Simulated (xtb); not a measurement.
The aim was a calculation of Cl$_{3}$Ti (SMILES [Cl][Ti]([Cl])[Cl]), doublet, at a GFN2-xTB geometry (such geometries of metal compounds can be far from the true shape) with GFN2-xTB (xtb 6.7.1).

Input for xtb:
```
$ xtb mol.xyz --gfn 2 --chrg 0 --uhf 1 --json

# file mol.xyz
3

Ti   -0.07313286   -0.25894649   -0.17957005
Cl    2.02625162   -0.11980684   -0.40106979
Cl   -0.74536583   -0.82514572    1.74484115
Cl   -1.18624328    1.28005978   -1.11138659
```

The log (banner, timings and long lists left out):

```
   ID    Z sym.   atoms
    1   22 Ti     1
    2   17 Cl     2, 3

           -------------------------------------------------
          |                Calculation Setup                |
           -------------------------------------------------

           -------------------------------------------------
          |                 G F N 2 - x T B                 |
           -------------------------------------------------

          ...................................................
          :                      SETUP                      :
          :.................................................:
          :  # basis functions                  30          :
          :  # atomic orbitals                  27          :
          :  # shells                            9          :
          :  # electrons                        18          :
          :  max. iterations                   250          :
          :  Hamiltonian                  GFN2-xTB          :
          :  restarted?                      false          :
          :  GBSA solvation                  false          :
          :  PC potential                    false          :
          :  electronic temp.          300.0000000     K    :
          :  accuracy                    1.0000000          :
          :  -> integral cutoff          0.2500000E+02      :
          :  -> integral neglect         0.1000000E-07      :
          :  -> SCF convergence          0.1000000E-05 Eh   :
          :  -> wf. convergence          0.1000000E-03 e    :
          :  Broyden damping             0.4000000          :
          :  net charge                          0          :
          :  unpaired electrons                  1          :
          ...................................................

 iter      E             dE          RMSdq      gap      omega  full diag
   1    -10.6863815 -0.106864E+02  0.107E+01    0.50       0.0  T
   2    -10.7323101 -0.459286E-01  0.419E+00    0.55       1.0  T
   3    -10.7329670 -0.656867E-03  0.166E+00    0.55       1.0  T
   4    -10.7330950 -0.128065E-03  0.888E-01    0.56       1.0  T
   5    -10.7331848 -0.897703E-04  0.398E-01    0.59       1.0  T
   6    -10.7332163 -0.315488E-04  0.129E-01    0.60       1.0  T
   7    -10.7332216 -0.525779E-05  0.619E-02    0.60       1.0  T
   8    -10.7332237 -0.211117E-05  0.287E-02    0.60       2.0  T
   9    -10.7332238 -0.508915E-07  0.940E-03    0.60       6.1  T
[...]
         :: total energy             -10.712729948798 Eh    ::
[...]
        17                          0.0300226               0.8170
        18                          0.0303111               0.8248
        19                          0.0303754               0.8266
        20                          0.0304144               0.8276
       ...                                ...                  ...
        27                          0.7790623              21.1994
      -------------------------------------------------------------
                  HL-Gap            0.0219121 Eh            0.5963 eV
             Fermi-level           -0.3070100 Eh           -8.3542 eV

     #   Z          covCN         q      C6AA      α(0)
     1  22 Ti       1.521     0.504   214.225    35.836
     2  17 Cl       0.760    -0.252   106.947    15.819
     3  17 Cl       0.760    -0.252   106.947    15.819

 Mol. C6AA /au·bohr⁶  :       1206.839602
 Mol. C8AA /au·bohr⁸  :      82993.846877
 Mol. α(0) /au        :         67.473904

Wiberg/Mayer (AO) data.
largest (>0.10) Wiberg bond orders for each atom

 ---------------------------------------------------------------------------
     #   Z sym  total        # sym  WBO       # sym  WBO       # sym  WBO
 ---------------------------------------------------------------------------
     1  22 Ti   2.459 --     2 Cl   1.229     3 Cl   1.229
     2  17 Cl   1.319 --     1 Ti   1.229
     3  17 Cl   1.319 --     1 Ti   1.229
 ---------------------------------------------------------------------------

Topologies differ in total number of bonds
Writing topology from bond orders to xtbtopo.mol

molecular dipole:
                 x           y           z       tot (Debye)
 q only:       -0.679       0.203      -0.810
   full:       -0.676       0.202      -0.807       2.724
molecular quadrupole (traceless):
                xx          xy          yy          xz          yz          zz
 q only:       -2.517      -0.451       2.998       2.885       2.002      -0.481
  q+dip:       -2.570      -0.798       2.601       4.159       1.794      -0.031
   full:       -2.657      -0.982       2.502       4.816       1.735       0.155

           -------------------------------------------------
          | TOTAL ENERGY              -10.712729948798 Eh   |
          | GRADIENT NORM               0.010025559209 Eh/α |
          | HOMO-LUMO GAP               0.596257888410 eV   |
           -------------------------------------------------

normal termination of xtb
```

Q: What went wrong, and how is it mended?

A: The first line of the XYZ file counts one atom too few. The run ends without an error, but with the wrong result: -10.71273 Eh against -15.38864 Eh for the correct input (4.68 Eh). Signs: gradient norm 0.010 Eh/bohr in place of 0.000 Eh/bohr. Mend: give the true count.
```diff
 # file mol.xyz
-3
+4
```
